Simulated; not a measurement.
Es35+, 64 electrons, occupied as [Kr] 4d10 4f14 5s2 5p2.

All-electron calculation, scalar-relativistic Kohn-Sham, exchange-only PBE, spin-polarised, spherical densities, point nucleus; open shells are filled with parallel spins first (spin-orbit coupling, left out, can overturn this in heavy ions). Program: a radial shooting solver on a logarithmic mesh with Libxc functionals.

Energy parts (hartree):
part                   energy
total             -33247.1442
kinetic            40744.6540
electron-nucleus  -82926.0101
Hartree             9425.1564
exchange            -490.9444

Orbitals (lengths in bohr, moments of r in powers of bohr; <r^-3> diverges for s and p1/2):
[
 {"orbital": "1s up", "occ.": "1", "eigenvalue (hartree)": "-5163.889", "<r^-3>": "-", "<r^4>": "1.300e-07"},
 {"orbital": "1s down", "occ.": "1", "eigenvalue (hartree)": "-5163.858", "<r^-3>": "-", "<r^4>": "1.300e-07"},
 {"orbital": "2s up", "occ.": "1", "eigenvalue (hartree)": "-1027.064", "<r^-3>": "-", "<r^4>": "0.00001713"},
 {"orbital": "2s down", "occ.": "1", "eigenvalue (hartree)": "-1027.047", "<r^-3>": "-", "<r^4>": "0.00001713"},
 {"orbital": "2p up", "occ.": "3", "eigenvalue (hartree)": "-835.3172", "<r^-3>": "65480", "<r^4>": "0.00001704"},
 {"orbital": "2p down", "occ.": "3", "eigenvalue (hartree)": "-835.2924", "<r^-3>": "65470", "<r^4>": "0.00001704"},
 {"orbital": "3s up", "occ.": "1", "eigenvalue (hartree)": "-295.0236", "<r^-3>": "-", "<r^4>": "0.0006000"},
 {"orbital": "3s down", "occ.": "1", "eigenvalue (hartree)": "-295.0035", "<r^-3>": "-", "<r^4>": "0.0005999"},
 {"orbital": "3p up", "occ.": "3", "eigenvalue (hartree)": "-242.6941", "<r^-3>": "16420", "<r^4>": "0.0007631"},
 {"orbital": "3p down", "occ.": "3", "eigenvalue (hartree)": "-242.6725", "<r^-3>": "16420", "<r^4>": "0.0007630"},
 {"orbital": "3d up", "occ.": "5", "eigenvalue (hartree)": "-202.9446", "<r^-3>": "1695", "<r^4>": "0.0005933"},
 {"orbital": "3d down", "occ.": "5", "eigenvalue (hartree)": "-202.9235", "<r^-3>": "1695", "<r^4>": "0.0005933"},
 {"orbital": "4s up", "occ.": "1", "eigenvalue (hartree)": "-106.6041", "<r^-3>": "-", "<r^4>": "0.01131"},
 {"orbital": "4s down", "occ.": "1", "eigenvalue (hartree)": "-106.5678", "<r^-3>": "-", "<r^4>": "0.01130"},
 {"orbital": "4p up", "occ.": "3", "eigenvalue (hartree)": "-89.37877", "<r^-3>": "4600", "<r^4>": "0.01611"},
 {"orbital": "4p down", "occ.": "3", "eigenvalue (hartree)": "-89.33822", "<r^-3>": "4602", "<r^4>": "0.01606"},
 {"orbital": "4d up", "occ.": "5", "eigenvalue (hartree)": "-74.10019", "<r^-3>": "444.4", "<r^4>": "0.01907"},
 {"orbital": "4d down", "occ.": "5", "eigenvalue (hartree)": "-74.05389", "<r^-3>": "444.9", "<r^4>": "0.01898"},
 {"orbital": "4f up", "occ.": "7", "eigenvalue (hartree)": "-58.72487", "<r^-3>": "104.4", "<r^4>": "0.01779"},
 {"orbital": "4f down", "occ.": "7", "eigenvalue (hartree)": "-58.67850", "<r^-3>": "104.7", "<r^4>": "0.01765"},
 {"orbital": "5s up", "occ.": "1", "eigenvalue (hartree)": "-51.34383", "<r^-3>": "-", "<r^4>": "0.1380"},
 {"orbital": "5s down", "occ.": "1", "eigenvalue (hartree)": "-51.12754", "<r^-3>": "-", "<r^4>": "0.1378"},
 {"orbital": "5p up", "occ.": "2", "eigenvalue (hartree)": "-44.95418", "<r^-3>": "1536", "<r^4>": "0.1967"},
 {"orbital": "5p down", "occ.": "0", "eigenvalue (hartree)": "-44.72543", "<r^-3>": "1538", "<r^4>": "0.1970"}
]

The highest occupied level is 5p up at -1223.3 eV. For comparison, the ionisation energy in NIST's Atomic Spectra Database is 1310 eV (theoretical). In exact Kohn-Sham theory the highest level is minus the ionisation energy, but local and semilocal functionals leave it too shallow, through self-interaction and a potential that decays too fast; potentials with the right tail come closer. Summed over all electrons, <r^2> = 5.165 bohr^2, which gives a Langevin (diamagnetic) susceptibility term of -4.09 x 10^-6 cm^3/mol. The density falls to 0.001 e/bohr^3 at r = 1.27 bohr.

Run on one thread of a shared host, so times are rough (Arm Neoverse N1): 0.35 s of CPU time, 0.35 s wall, 14 iterations on 2476 mesh points.
